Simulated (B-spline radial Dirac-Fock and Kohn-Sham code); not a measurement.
## Total and shell-resolved photoionisation of Fr⁵⁺

System: francium as Fr⁵⁺, 1s2 2s2 2p6 3s2 3p6 3d10 4s2 4p6 4d10 4f14 5s2 5p6 5d10 6s2 6p2.

Input file task.json (cfg lists n, l and occupation; rrms is the nuclear radius in fm):

```json
{"items": [{
  "Z": 87,
  "q": 5,
  "cfg": [[1, 0, 2], [2, 0, 2], [2, 1, 6], [3, 0, 2], [3, 1, 6], [3, 2, 10], [4, 0, 2], [4, 1, 6], [4, 2, 10], [4, 3, 14], [5, 0, 2], [5, 1, 6], [5, 2, 10], [6, 0, 2], [6, 1, 2]],
  "A": 223,
  "rrms": 5.6951,
  "do": ["binding", "quiet", "photo", "scan"],
  "hv": [44.3, 52.9, 85.6, 92.6, 114.0, 130.0, 492.0, 625.0, 651.0, 1400.0, 1560.0, 1670.0, 2330.0, 2570.0, 2890.0, 3350.0, 5430.0, 5890.0, 14900.0, 20000.0, 40100.0, 48200.0, 78400.0, 91200.0]
}]}
```

Run with: `python xray_run.py task.json out`

These are calculated numbers from a radial B-spline solver; the model is a relativistic central-field model (Hartree-Slater potential of the initial state, Latter tail, multipole expansion of the photon field, Dirac-Fock thresholds).

Computed thresholds (eV): K 101188.9, L1 18704.4, L2 17964.6, L3 15089.3, M1 4718.3, M2 4385.9, M3 3727.3, M4 3195.6, M5 3060.5, N1 1220.1, N2 1072.7, N3 904.7, N4 666.7, N5 635.5, N6 322.0, N7 314.7, O1 299.4, O2 243.1, O3 207.3, O4 122.8, O5 117.8, P1 82.37, P2 67.77, P3 61.31.

| photon energy (eV) | total (b) | K (%) | L (%) | M (%) | N (%) | O (%) | P (%) |
| --- | --- | --- | --- | --- | --- | --- | --- |
| 85.6 | 254800 | – | – | – | – | – | 100.0 |
| 92.6 | 222900 | – | – | – | – | – | 100.0 |
| 114 | 152200 | – | – | – | – | – | 100.0 |
| 130 | 2.456e+06 | – | – | – | – | 95.0 | 5.0 |
| 492 | 4.686e+06 | – | – | – | 91.6 | 7.9 | 0.4 |
| 625 | 3.693e+06 | – | – | – | 91.3 | 8.3 | 0.4 |
| 651 | 3.846e+06 | – | – | – | 92.0 | 7.7 | 0.4 |
| 1400 | 1.215e+06 | – | – | – | 90.4 | 9.2 | 0.4 |
| 1560 | 976500 | – | – | – | 90.0 | 9.6 | 0.4 |
| 1670 | 848700 | – | – | – | 89.7 | 9.9 | 0.4 |
| 2330 | 415800 | – | – | – | 88.2 | 11.3 | 0.5 |
| 2570 | 334200 | – | – | – | 87.8 | 11.7 | 0.5 |
| 2890 | 256400 | – | – | – | 87.2 | 12.2 | 0.5 |
| 3350 | 650900 | – | – | 71.9 | 24.3 | 3.6 | 0.2 |
| 5430 | 255900 | – | – | 77.2 | 19.3 | 3.3 | 0.2 |
| 5890 | 209500 | – | – | 77.2 | 19.3 | 3.3 | 0.2 |
| 14900 | 19700 | – | – | 76.4 | 19.3 | 3.9 | 0.3 |
| 20000 | 35760 | – | 74.5 | 19.4 | 4.9 | 1.0 | 0.1 |
| 40100 | 5826 | – | 75.6 | 18.5 | 4.8 | 1.0 | 0.1 |
| 48200 | 3560 | – | 75.7 | 18.4 | 4.8 | 1.0 | 0.1 |
| 78400 | 953.4 | – | 75.9 | 18.2 | 4.7 | 1.1 | 0.1 |
| 91200 | 631.1 | – | 75.9 | 18.2 | 4.7 | 1.1 | 0.1 |

Run: 11 s of CPU time on 1 thread of Neoverse-N1 (shared host), peak memory 0.43 GiB.
